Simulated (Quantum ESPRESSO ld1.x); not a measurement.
The run below uses ld1.x (Quantum ESPRESSO 7.5).

```
 &input
    zed=80.0,
    iswitch=1,
    rel=1,
    dft='RPBE',
    config='[Kr] 4d10 4f14 5s2 5p4 5d10 6p2 6s0 5f0 6d0 7p0',
    prefix='ld1',
    max_out_wfc=37,
    file_charge='ld1.rho',
 /
```

Output:

```
     Program LD1 v.7.5 starts

     --------------------------- All-electron run ----------------------------

     scalar relativistic calculation

     atomic number is 80.00
     dft =RPBE   lsd =0 sic =0 latt =0  beta=0.20 tr2=1.0E-14
     Exchange-correlation= RPBE
                           (   1   4  44   4   0   0   0)
     mesh =2125 r(mesh) = 100.48147 a.u. xmin = -8.00 dx = 0.00800
     1 Ry =  13.60569312 eV, c = 137.03599908

     n l     nl                  e(Ry)          e(Ha)          e(eV)
     1 0     1S 1( 2.00)     -6117.2464     -3058.6232    -83229.3772
     2 0     2S 1( 2.00)     -1086.3820      -543.1910    -14780.9796
     2 1     2P 1( 6.00)      -936.9412      -468.4706    -12747.7351
     3 0     3S 1( 2.00)      -259.8496      -129.9248     -3535.4341
     3 1     3P 1( 6.00)      -216.6832      -108.3416     -2948.1251
     4 0     4S 1( 2.00)       -59.2273       -29.6136      -805.8284
     4 1     4P 1( 6.00)       -45.0776       -22.5388      -613.3123
     3 2     3D 1(10.00)      -171.3426       -85.6713     -2331.2342
     4 2     4D 1(10.00)       -28.3050       -14.1525      -385.1091
     4 3     4F 1(14.00)        -9.7033        -4.8516      -132.0196
     5 0     5S 1( 2.00)       -11.1884        -5.5942      -152.2261
     5 1     5P 1( 4.00)        -7.3124        -3.6562       -99.4900
     5 2     5D 1(10.00)        -2.9073        -1.4536       -39.5553
     6 1     6P 1( 2.00)        -1.3528        -0.6764       -18.4061
     6 0     6S 1( 0.00)        -2.1008        -1.0504       -28.5825
     5 3     5F 1( 0.00)        -0.3897        -0.1949        -5.3024
     6 2     6D 1( 0.00)        -0.6544        -0.3272        -8.9031
     7 1     7P 1( 0.00)        -0.5273        -0.2636        -7.1740

     final scf error:  5.9E-15 reached in  23 iterations

     Etot =  -39233.220868 Ry,  -19616.610434 Ha, -533795.163353 eV

     Ekin =   44056.864861 Ry,   22028.432431 Ha,  599424.183261 eV
     Encl =  -97557.995533 Ry,  -48778.997767 Ha,-1327344.148917 eV
     Eh   =   15006.691220 Ry,    7503.345610 Ha,  204176.435527 eV
     Exc  =    -738.781415 Ry,    -369.390708 Ha,  -10051.633224 eV

     normalization and overlap integrals

     s(1S/1S) =  1.000000  <r> =   0.0166  <r2> =    0.0004  r(max) =   0.0102
     s(1S/2S) = -0.038515
     s(1S/3S) = -0.016894
     s(1S/4S) = -0.008361
     s(1S/5S) = -0.003798
     s(1S/6S) = -0.001470
     s(2S/2S) =  1.000000  <r> =   0.0699  <r2> =    0.0058  r(max) =   0.0590
     s(2S/3S) = -0.010887
     s(2S/4S) = -0.005134
     s(2S/5S) = -0.002308
     s(2S/6S) = -0.000891
     s(2P/2P) =  1.000000  <r> =   0.0633  <r2> =    0.0049  r(max) =   0.0491
     s(2P/3P) = -0.008488
     s(2P/4P) = -0.003795
     s(2P/5P) = -0.001585
     s(2P/6P) = -0.000540
     s(2P/7P) = -0.000278
     s(3S/3S) =  1.000000  <r> =   0.1806  <r2> =    0.0373  r(max) =   0.1670
     s(3S/4S) = -0.003750
     s(3S/5S) = -0.001628
     s(3S/6S) = -0.000625
     s(3P/3P) =  1.000000  <r> =   0.1821  <r2> =    0.0385  r(max) =   0.1670
     s(3P/4P) = -0.003142
     s(3P/5P) = -0.001268
     s(3P/6P) = -0.000430
     s(3P/7P) = -0.000221
     s(4S/4S) =  1.000000  <r> =   0.3991  <r2> =    0.1797  r(max) =   0.3746
     s(4S/5S) = -0.001148
     s(4S/6S) = -0.000432
     s(4P/4P) =  1.000000  <r> =   0.4253  <r2> =    0.2055  r(max) =   0.3961
     s(4P/5P) = -0.000908
     s(4P/6P) = -0.000303
     s(4P/7P) = -0.000155
     s(3D/3D) =  1.000000  <r> =   0.1650  <r2> =    0.0319  r(max) =   0.1356
     s(3D/4D) = -0.002296
     s(3D/5D) = -0.000738
     s(3D/6D) = -0.000205
     s(4D/4D) =  1.000000  <r> =   0.4486  <r2> =    0.2323  r(max) =   0.4025
     s(4D/5D) = -0.000580
     s(4D/6D) = -0.000160
     s(4F/4F) =  1.000000  <r> =   0.4806  <r2> =    0.2781  r(max) =   0.3657
     s(4F/5F) = -0.000060
     s(5S/5S) =  1.000000  <r> =   0.8932  <r2> =    0.8934  r(max) =   0.8269
     s(5S/6S) = -0.000255
     s(5P/5P) =  1.000000  <r> =   1.0195  <r2> =    1.1709  r(max) =   0.9249
     s(5P/6P) = -0.000171
     s(5P/7P) = -0.000087
     s(5D/5D) =  1.000000  <r> =   1.3345  <r2> =    2.0537  r(max) =   1.1207
     s(5D/6D) = -0.000079
     s(6P/6P) =  1.000000  <r> =   2.7723  <r2> =    8.6465  r(max) =   2.4351
     s(6P/7P) = -0.000037
     s(6S/6S) =  1.000000  <r> =   2.2033  <r2> =    5.4408  r(max) =   1.9620
     s(5F/5F) =  1.000000  <r> =   5.1148  <r2> =   30.3702  r(max) =   4.6181
     s(6D/6D) =  1.000000  <r> =   4.3306  <r2> =   21.0569  r(max) =   3.8419
     s(7P/7P) =  1.000000  <r> =   5.9381  <r2> =   39.3814  r(max) =   5.6858

     ------------------------ End of All-electron run ------------------------
```

Run on one thread of a shared host, so times are rough (Intel(R) Xeon(R) Processor @ 2.60GHz): 0.59 s of CPU time, 1.9 s wall, 23 iterations on 2125 mesh points.
